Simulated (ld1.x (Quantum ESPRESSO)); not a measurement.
boron (B): TM pseudisation with LDA (PZ), scalar-relativistic reference atom.

The input file (ld1.x (Quantum ESPRESSO) 7.5):

```
&input
   title='B', zed=5., rel=1, dft='PZ', iswitch=3,
   config='[He] 2s2 2p1',
   nld=2, rlderiv=3.75, eminld=-3.0, emaxld=5.0, deld=0.02
 /
 &inputp
   pseudotype=2, tm=.true., lloc=1,
   nlcc=.false.,
   file_pseudopw='B.UPF', file_wfcaegen='ae.wfc', file_wfcncgen='nc.wfc', file_beta='beta', file_chi='chi'
 /
2
2S  1  0   2.00   0.00  1.05  1.05  0.0
2P  2  1   1.00   0.00  3.45  3.45  0.0
 &test
   configts(1)='2s2 2p1'
 /
```

Command:

```bash
ld1.x < B.in > B.out
```

The program printed (shortened: banner, matrices, multipoles, cross overlaps and the repeated all-electron block are left out):

```
Program LD1 v.7.5
     --------------------------- All-electron run ----------------------------

     B
     scalar relativistic calculation

     atomic number is  5.00
     dft =PZ   lsd =0 sic =0 latt =0  beta=0.20 tr2=1.0E-14
     Exchange-correlation= PZ
                           (   1   1   0   0   0   0   0)
     mesh =1059 r(mesh) = 101.04461 a.u. xmin = -7.00 dx = 0.01250
     1 Ry =  13.60569312 eV, c = 137.03599908

     n l     nl                  e(Ry)          e(Ha)          e(eV)
     1 0     1S 1( 2.00)       -13.1316        -6.5658      -178.6638
     2 0     2S 1( 2.00)        -0.6901        -0.3451        -9.3898
     2 1     2P 1( 1.00)        -0.2734        -0.1367        -3.7204

     final scf error:  2.8E-15 reached in  32 iterations

     Etot =     -48.701118 Ry,     -24.350559 Ha,    -662.612468 eV

     Ekin =      48.362292 Ry,      24.181146 Ha,     658.002502 eV
     Encl =    -113.027233 Ry,     -56.513616 Ha,   -1537.813844 eV
     Eh   =      23.011419 Ry,      11.505709 Ha,     313.086301 eV
     Exc  =      -7.047596 Ry,      -3.523798 Ha,     -95.887428 eV

     normalization and overlap integrals

     s(1S/1S) =  1.000000  <r> =   0.3322  <r2> =    0.1500  r(max) =   0.2129
     s(2S/2S) =  1.000000  <r> =   1.9653  <r2> =    4.6702  r(max) =   1.5152
     s(2P/2P) =  1.000000  <r> =   2.2891  <r2> =    6.8012  r(max) =   1.5536

     ------------------------ End of All-electron run ------------------------

     --------------------- Generating NC pseudopotential ---------------------

      Generating local pot.: lloc=1, matching radius rcloc =   3.4500

      Wfc   2S  rcut= 1.041  Using Troullier-Martins method

     ------------------- End of pseudopotential generation -------------------

     Computing logarithmic derivative in   3.75028
     Computing logarithmic derivative in   3.75028
     Computing the partial wave expansion
     R is outside the sphere for l=    0 j= 0.00
       no projector for channel:   1

     ---------------------- Testing the pseudopotential ----------------------

     B
     scalar relativistic calculation

     atomic number is  5.00   valence charge is  3.00
     dft =PZ   lsd =0 sic =0 latt =0  beta=0.20 tr2=1.0E-14
     mesh =1059 r(mesh) = 101.04461 xmin = -7.00 dx = 0.01250

     n l     nl             e AE (Ry)        e PS (Ry)    De AE-PS (Ry)
     1 0     2S   1( 2.00)       -0.69014       -0.69014       -0.00000
     2 1     2P   1( 1.00)       -0.27344       -0.27344        0.00000

     eps = 3.5E-15  iter = 10

     Etot =     -48.701118 Ry,     -24.350559 Ha,    -662.612468 eV
     Etotps =    -5.115687 Ry,      -2.557844 Ha,     -69.602472 eV

     Ekin =       2.281354 Ry,       1.140677 Ha,      31.039401 eV
     Encl =     -10.902204 Ry,      -5.451102 Ha,    -148.332036 eV
     Ehrt =       3.930331 Ry,       1.965165 Ha,      53.474873 eV
     Ecxc =      -1.543812 Ry,      -0.771906 Ha,     -21.004632 eV
     Epseu=       1.118644 Ry,       0.559322 Ha,      15.219923 eV

     ---------------------- End of pseudopotential test ----------------------
```

Generation and configuration tests took about 1 s on one core of a shared server CPU.
